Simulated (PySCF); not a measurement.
Mean harmonic wavenumber (cm⁻¹) of eight silicon and germanium compounds: PBE-D3(BJ) beside B3LYP-D3(BJ), computed with PySCF for isolated molecules in the bases named; differences from unrounded values. The eight are the first of their class met in an unordered collection, after screening for sound electronic states; none was chosen by its value. Each level has its own optimised geometry.

```json
[
 {"molecule": "Si(H)(F)(Cl)(OMe) (CH4ClFOSi), SMILES CO[SiH](F)Cl", "basis": "def2-SVP", "B3LYP-D3(BJ)": "1171", "PBE-D3(BJ)": "1137", "difference": "-34"},
 {"molecule": "Cl₃H₃Si₂, SMILES Cl[Si](Cl)(Cl)[SiH3]", "basis": "def2-SVP", "B3LYP-D3(BJ)": "749", "PBE-D3(BJ)": "725", "difference": "-24"},
 {"molecule": "C4H12Si2, SMILES [SiH2]1[SiH2][C@H](CC)C1", "basis": "def2-SVP", "B3LYP-D3(BJ)": "1321", "PBE-D3(BJ)": "1284", "difference": "-36"},
 {"molecule": "CH8FNOSi2, SMILES O[SiH2]N[SiH2]CF", "basis": "def2-SVP", "B3LYP-D3(BJ)": "1162", "PBE-D3(BJ)": "1127", "difference": "-35"},
 {"molecule": "C3H7NSi, SMILES NC[SiH2]C#C", "basis": "def2-SVP", "B3LYP-D3(BJ)": "1329", "PBE-D3(BJ)": "1290", "difference": "-39"},
 {"molecule": "CH7FOSi2, SMILES CO[Si@@H](F)[SiH3]", "basis": "def2-SVP", "B3LYP-D3(BJ)": "1156", "PBE-D3(BJ)": "1121", "difference": "-35"},
 {"molecule": "CH12Si5, SMILES [SiH2]1[Si]([SiH3])([SiH2]C1)[SiH3]", "basis": "def2-SVP", "B3LYP-D3(BJ)": "1027", "PBE-D3(BJ)": "995", "difference": "-32"},
 {"molecule": "FGeH6NSi, SMILES [GeH3][NH][SiH2]F", "basis": "def2-SVP", "B3LYP-D3(BJ)": "1097", "PBE-D3(BJ)": "1065", "difference": "-33"}
]
```

PBE-D3(BJ) lies below B3LYP-D3(BJ) in 8 and above it in 0 of the eight; the mean signed difference is -34 and the largest -39 cm⁻¹.
